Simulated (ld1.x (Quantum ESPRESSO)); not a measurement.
**Building the RRKJ potential for F (BLYP, non-relativistic).**

The input file (ld1.x (Quantum ESPRESSO) 7.5):

```
&input
   title='F', zed=9., rel=0, dft='BLYP', iswitch=3,
   config='[He] 2s2 2p4 3d-2',
   nld=3, rlderiv=1.35, eminld=-5.0, emaxld=5.0, deld=0.02
 /
 &inputp
   pseudotype=2, tm=.false., rho0=0.001, lloc=0,
   nlcc=.true., new_core_ps=.true., rcore=0.20,
   file_pseudopw='F.UPF', file_wfcaegen='ae.wfc', file_wfcncgen='nc.wfc', file_beta='beta', file_chi='chi'
 /
3
2P  2  1   4.00   0.00  1.25  1.25  0.0
3D  3  2  -2.00  -0.15  1.20  1.20  0.0
2S  1  0   2.00   0.00  0.30  0.30  0.0
 &test
   configts(1)='2s2 2p4'
 /
```

Command:

```bash
ld1.x < F.in > F.out
```

Resulting log (shortened: banner, matrices, multipoles, cross overlaps and the repeated all-electron block are left out):

```
[... start of the log left out ...]
       Setting wfc to zero for this iteration
       (This warning will only be printed once per wavefunction)

     Message from routine run_pseudo:
     Warning: convergence not achieved
     Computing logarithmic derivative in   1.34520
     Computing the partial wave expansion
       no projector for channel:   0
     R is outside the sphere for l=    1 j= 0.00
     R is outside the sphere for l=    2 j= 0.00

     ---------------------- Testing the pseudopotential ----------------------

     F

     atomic number is  9.00   valence charge is  7.00
     dft =BLYP   lsd =0 sic =0 latt =0  beta=0.20 tr2=1.0E-14
     mesh =1105 r(mesh) =  99.76081 xmin = -7.00 dx = 0.01250

     n l     nl             e AE (Ry)        e PS (Ry)    De AE-PS (Ry)
     1 0     2S   1( 2.00)       -3.46650       -3.46648       -0.00001
     2 1     2P   1( 4.00)       -2.08240       -2.08828        0.00588  !

     eps = 5.4E-01  iter =201

     Etot =    -198.060206 Ry,     -99.030103 Ha,   -2694.746383 eV
     Etotps =   -54.885864 Ry,     -27.442932 Ha,    -746.760229 eV

     Ekin =      37.589128 Ry,      18.794564 Ha,     511.426147 eV
     Encl =     -58.881093 Ry,     -29.440547 Ha,    -801.118086 eV
     Ehrt =      33.243712 Ry,      16.621856 Ha,     452.303740 eV
     Ecxc =     -16.752944 Ry,      -8.376472 Ha,    -227.935415 eV
     (Ecc =      -8.520324 Ry,      -4.260162 Ha,    -115.924917 eV)
     Epseu=     -50.084667 Ry,     -25.042334 Ha,    -681.436615 eV

     ---------------------- End of pseudopotential test ----------------------
```

The run took about 0.6 s on one core of a shared server CPU.
